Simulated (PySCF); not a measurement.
## Working out the ionisation energy of Po

Po [Xe] 4f14 5d10 6s2 6p4 (3P) → Po⁺ [Xe] 4f14 5d10 6s2 6p3 (4S). Calculation: PySCF 2.14, in def2-SVP with the def2 core potential (60 electrons); scalar relativity through the core potential. Frozen: 5s2 5p6 5d10. Energies in hartree (1 hartree = 27.21139 eV):

| part | Po (lower) | Po⁺ (upper) |
| --- | --- | --- |
| UHF | -236.719465 | -236.453704 |
| CCSD correlation | -0.062006 | -0.045564 |
| (T) | -0.000528 | -0.000341 |

Task: What does Hartree-Fock give?

Result: (-236.453704) − (-236.719465) = 0.265761 hartree = 7.232 eV.

Task: What do CCSD and CCSD(T) give?

Result: The CCSD correlation energies differ by 0.016442 hartree = 0.447 eV and the triples by 0.000187 hartree = 0.005 eV, so CCSD gives 7.679 eV and CCSD(T) 7.684 eV.

Reference: 8.418 eV (measured; NIST Atomic Spectra Database, ionization energies), between the lowest levels; spin-orbit coupling is absent from the calculation.

A double-zeta basis recovers only part of the correlation energy.

What remains against the reference includes basis incompleteness, the frozen core and higher excitations.

Of two of the runs behind this (PySCF), the shorter needed 0.08 s of wall time and the longer 0.09 s, on one thread of Arm Neoverse V2. The hosts were shared with other jobs, which can slow a run. Work shared with other runs, such as the integrals, isn't counted.
